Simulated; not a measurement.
All-electron atom: Np4+ in [Xe] 4f14 5d10 5f3 6s1 6p6 7s1 (not the ground configuration). All-electron calculation, scalar-relativistic Kohn-Sham, r2SCAN, spin-unpolarised, spherical densities, finite nucleus; meta-GGA in the generalised Kohn-Sham scheme; Fermi nuclear charge, rms radius 5.7436 fm. Program: a radial shooting solver on a logarithmic mesh with Libxc functionals.

Local quantities along the radius. ELF = 1/(1 + alpha^2) is the electron localisation function; alpha = (tau - tau_W)/tau_unif compares the Pauli kinetic energy density with that of the uniform gas; -r V(r) is the screened charge that the Kohn-Sham potential presents (atomic units); r v_xc is r times the local exchange-correlation potential (hartree bohr, multiplicative part alone); s = |grad rho|/(2 (3 pi^2)^(1/3) rho^(4/3)) is the reduced gradient. tau is taken from the large components.

r (bohr),ELF,alpha,-r V(r),r v_xc,s
0.001583,0.999,0.02695,92.02,-0.2386,0.7727
0.001858,0.999,0.03019,91.84,-0.2622,0.7336
0.002163,0.999,0.03412,91.64,-0.2870,0.7040
0.002518,0.998,0.03920,91.41,-0.3141,0.6813
0.002931,0.998,0.04589,91.14,-0.3433,0.6653
0.00344,0.997,0.05541,90.81,-0.3764,0.6553
0.004005,0.995,0.06791,90.45,-0.4099,0.6524
0.004662,0.993,0.08549,90.04,-0.4452,0.6559
0.005471,0.988,0.1125,89.55,-0.4844,0.6662
0.006369,0.978,0.1508,89.01,-0.5236,0.6819
0.007414,0.958,0.2090,88.40,-0.5649,0.7024
0.008701,0.915,0.3049,87.67,-0.6079,0.7260
0.01013,0.833,0.4471,86.87,-0.6354,0.7441
0.01179,0.697,0.6588,85.92,-0.6219,0.7468
0.01384,0.521,0.9581,84.77,-0.5694,0.7145
0.01611,0.390,1.251,83.58,-0.5699,0.6346
0.01875,0.336,1.406,82.33,-0.6472,0.5119
0.02201,0.370,1.306,80.80,-0.6954,0.3796
0.02562,0.477,1.046,79.21,-0.7848,0.2999
0.02983,0.613,0.7946,77.48,-0.9122,0.2818
0.035,0.715,0.6308,75.41,-1.006,0.3142
0.04075,0.745,0.5853,73.22,-1.062,0.3722
0.04744,0.699,0.6562,70.82,-1.090,0.4358
0.05567,0.560,0.8865,68.03,-1.062,0.4753
0.06481,0.404,1.214,65.17,-1.026,0.4386
0.07545,0.350,1.362,62.08,-0.9796,0.3195
0.08783,0.440,1.129,59.02,-1.196,0.2156
0.1031,0.610,0.7999,55.58,-1.412,0.2142
0.12,0.702,0.6516,52.08,-1.524,0.2920
0.1397,0.668,0.7046,48.37,-1.500,0.3971
0.1639,0.476,1.049,44.29,-1.348,0.4614
0.1908,0.312,1.486,40.35,-1.213,0.3627
0.2222,0.372,1.300,36.65,-1.408,0.1840
0.2607,0.597,0.8223,32.84,-1.714,0.1654
0.3035,0.712,0.6353,29.24,-1.859,0.2702
0.3533,0.684,0.6789,25.74,-1.772,0.4134
0.4146,0.502,0.9952,22.32,-1.544,0.5421
0.4827,0.319,1.462,19.42,-1.375,0.5133
0.562,0.361,1.330,16.88,-1.372,0.3448
0.6595,0.582,0.8468,14.66,-1.610,0.3110
0.7677,0.654,0.7266,12.58,-1.586,0.4149
0.8938,0.557,0.8920,10.76,-1.486,0.5379
1.049,0.395,1.238,9.115,-1.318,0.5988
1.221,0.352,1.358,7.957,-1.286,0.5667
1.421,0.438,1.133,7.084,-1.306,0.5695
1.668,0.525,0.9521,6.345,-1.265,0.7041
1.942,0.477,1.047,5.748,-1.117,0.9396
2.261,0.308,1.499,5.200,-0.8521,1.231
2.632,0.166,2.238,4.890,-0.7105,1.491
3.088,0.144,2.441,4.804,-0.7244,1.755
3.595,0.242,1.770,4.845,-0.8138,2.330
4.186,0.445,1.116,4.769,-0.7593,3.662
4.912,0.592,0.8297,4.205,-0.2025,6.738
5.718,0.578,0.8540,3.160,0.8407,13.51
6.657,0.362,1.326,2.006,1.994,30.80

On this mesh the ELF has minima near r = 0.019, 0.075, 0.19, 0.48, 1.2, 3.1 bohr, which separate the shells, and maxima near 0.041 (0.74), 0.12 (0.70), 0.30 (0.71), 0.77 (0.65), 1.7 (0.52), 4.9 (0.59).

Self-consistent cycle (total energy in hartree, residual of the potential): 1: -28711.91356, 2e+01; 2: -28738.94678, 1e+01; 3: -28746.66609, 1e+00; 4: -28746.83399, 7e-01; 5: -28746.87364, 2e-01; 6: -28746.90229, 3e-02; 7: -28746.90319, 2e-03; 8: -28746.90315, 8e-05; 9: -28746.90316, 5e-05; 10: -28746.90316, 3e-05; 11: -28746.90316, 1e-06.

Cost: the calculation behind this needed 0.15 s of wall time on one thread (processor not recorded).
